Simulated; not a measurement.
Values are calculated unless marked as measured or tabulated.
Species: Am+. Configuration: [Rn] 5f7 7s1 (the NIST ground configuration). Level of theory: scalar-relativistic Kohn-Sham, BLYP, spin-polarised, spherical densities, finite nucleus; open shells are filled with parallel spins first (spin-orbit coupling, left out, can overturn this in heavy ions); Fermi nuclear charge, rms radius 5.9048 fm (a radial shooting solver on a logarithmic mesh with Libxc functionals). Some entries of the table are withheld. Estimate them.

orbital  occ.  eigenvalue (eV)  <r> (bohr)
1s up       1        -125415.2     0.01301
1s down     1        -125415.2     0.01301
2s up       1        -23747.64     0.05460
2s down     1        -23747.61     0.05460
2p up       3        -19517.14     0.05131
2p down     3        -19517.12     0.05131
3s up       1        -6061.516      0.1409
3s down     1        -6060.794      0.1409
3p up       3        -4895.668      0.1459
3p down     3        -4894.912      0.1459
3d up       5        -3930.000      0.1329
3d down     5        -3929.407      0.1329
4s up       1        -1576.194      0.3041
4s down     1        -1575.717      0.3041
4p up       3        -1195.621      0.3288
4p down     3        -1195.222      0.3289
4d up       5        -828.7424      0.3406
4d down     5        -828.3021      0.3406
4f up       7        -446.2692      0.3339
4f down     7        -445.5716      0.3338
5s up       1        -358.8109      0.6270
5s down     1        -356.4936      0.6254
5p up       3        -239.4707      0.7076
5p down     3        -236.4457      0.7053
5d up       5        -118.1790      0.8259
5d down     5        -114.5081      0.8231
6s up       1         -57.9571       1.382
6s down     1         -54.3938       1.396
6p up       3         -29.8478       1.733
6p down     3         -27.1594       1.768
5f up       7          -9.7142       1.328
7s up       1          -9.3711         (1)
7s down     0          -8.4205         (2)
5f down     0          -6.1615       1.423

Answer. 
(1) 7s up <r> (bohr): 3.664
(2) 7s down <r> (bohr): 3.779

The calculation behind this took 0.46 s on one thread (processor not recorded).
